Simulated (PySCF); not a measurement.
Job file and geometry (Å, from GFN2-xTB) of an NMR shielding run on `CCO[Si@H](N)CC`, C₄H₁₃NOSi, GIAO PBE0/pcSseg-1 NMR shielding, non-relativistic, gas phase in PySCF; density fitting, a coarse starting grid and PySCF grid level 2 are the driver's defaults:

```
$ OMP_NUM_THREADS=1 python probes_run.py task.json out

{"job": {"kind": "nmr", "xc": "PBE0", "basis": "pcSseg-1"}, "charge": 0, "multiplicity": 1}
C      2.305482    -1.481842     0.402996
C      1.835911    -0.033794     0.354637
O      0.997735     0.160926    -0.752142
Si    -0.429692     0.922016    -0.870069
N     -0.242110     2.591791    -0.453351
C     -1.763980     0.273307     0.326119
C     -2.099028    -1.196438     0.095817
H      2.778404    -1.748244    -0.538729
H      1.457546    -2.143669     0.561632
H      3.018101    -1.617019     1.212555
H      2.697612     0.637531     0.249867
H      1.317126     0.222536     1.283796
H     -0.701474     0.591000    -2.268110
H     -1.055288     3.184758    -0.433674
H      0.529088     3.092405    -0.866551
H     -1.426656     0.400017     1.357527
H     -2.678519     0.859556     0.231247
H     -1.202966    -1.808953     0.165621
H     -2.817274    -1.555790     0.832179
H     -2.525167    -1.339416    -0.894402
```

Task: Write the output of this run.

Result: 
```
coarse grid: 16176 points
cycle   1  E = -579.0996244679  dE =  5.859e-01  |g| = 8.075e-01  |ddm| = 3.782e+00
cycle   2  E = -578.9779500226  dE =  1.217e-01  |g| = 1.141e+00  |ddm| = 1.636e+00
cycle   3  E = -579.2287073976  dE = -2.508e-01  |g| = 1.259e-01  |ddm| = 1.085e+00
cycle   4  E = -579.2314246883  dE = -2.717e-03  |g| = 4.346e-02  |ddm| = 1.157e-01
cycle   5  E = -579.2318184515  dE = -3.938e-04  |g| = 8.752e-03  |ddm| = 4.094e-02
cycle   6  E = -579.2318316569  dE = -1.321e-05  |g| = 3.682e-03  |ddm| = 9.903e-03
cycle   7  E = -579.2318346049  dE = -2.948e-06  |g| = 3.577e-04  |ddm| = 3.005e-03
final grid: 148800 points
cycle   8  E = -579.2807149397  dE = -3.154e-05  |g| = 1.236e-02  |ddm| = 2.498e-02
cycle   9  E = -579.2806851836  dE =  2.976e-05  |g| = 1.765e-02  |ddm| = 2.032e-02
cycle  10  E = -579.2807458428  dE = -6.066e-05  |g| = 1.608e-03  |ddm| = 1.250e-02
cycle  11  E = -579.2807463803  dE = -5.376e-07  |g| = 1.718e-04  |ddm| = 1.407e-03
cycle  12  E = -579.2807463862  dE = -5.813e-09  |g| = 5.670e-05  |ddm| = 2.063e-04
cycle  13  E = -579.2807463868  dE = -5.950e-10  |g| = 2.017e-05  |ddm| = 6.325e-05
converged SCF energy = -579.2807463868

GIAO shielding tensors (ppm)
atom      isotropic    diamagn.    paramagn.     s11        s22        s33       span
  0 C      165.407     248.062     -82.655    147.665    163.178    185.379     37.714
  1 C      125.939     243.998    -118.060     95.985    115.267    166.564     70.579
  2 O      290.296     400.902    -110.606    259.868    284.856    326.163     66.296
  3 Si     364.044     881.802    -517.759    333.749    377.335    381.046     47.297
  4 N      241.183     317.616     -76.433    207.029    252.980    263.539     56.510
  5 C      177.558     256.794     -79.236    169.859    172.020    190.795     20.936
  6 C      177.888     248.103     -70.215    172.536    173.995    187.132     14.596
  7 H       30.126      29.097       1.029     26.658     28.187     35.533      8.875
  8 H       30.366      31.314      -0.948     26.063     30.205     34.830      8.766
  9 H       30.763      28.120       2.643     26.884     27.534     37.870     10.986
 10 H       27.647      29.667      -2.020     21.800     27.774     33.365     11.565
 11 H       27.679      32.770      -5.091     22.711     28.594     31.732      9.021
 12 H       26.750      31.464      -4.714     23.465     24.620     32.166      8.701
 13 H       31.540      30.823       0.717     24.411     28.004     42.205     17.794
 14 H       31.228      30.866       0.362     23.858     27.450     42.375     18.517
 15 H       30.760      34.725      -3.965     27.242     29.538     35.501      8.259
 16 H       31.428      31.964      -0.536     26.060     30.779     37.446     11.386
 17 H       30.747      32.665      -1.918     25.053     30.741     36.446     11.393
 18 H       30.471      29.181       1.289     25.470     27.883     38.059     12.589
 19 H       30.786      30.408       0.378     26.539     28.440     37.380     10.841
```

Task: Turn these shieldings into chemical shifts. References, each an isolated molecule treated in the same way: 13C (186.93 ppm) and 29Si (349.16 ppm) and 1H (31.72 ppm) vs TMS; 17O (336.08 ppm) vs H2O; NH3 for 15N (267.73 ppm).

Result: Averaging equivalent atoms: C 1: 61.0; C 0: 21.5; C 5: 9.4; C 6: 9.0; O 2: 45.8; Si 3: -14.9; N 4: 26.5; H 12: 4.97; H 10: 4.07; H 11: 4.04; H 7/8/9: 1.30; H 17/18/19: 1.05; H 15: 0.96; H 13/14: 0.33; H 16: 0.29 ppm. Experimental scales use liquid or dissolved standards, which lie at an offset from isolated NH3 (liquid NH3: subtract about 20 ppm) and H2O (liquid H2O: subtract about 36 ppm).

Size and cost of the density-fitted run: 191 basis functions, 54 s wall time on 1 thread of an Intel Xeon Platinum 8488C, shared host; peak memory 0.93 GiB.
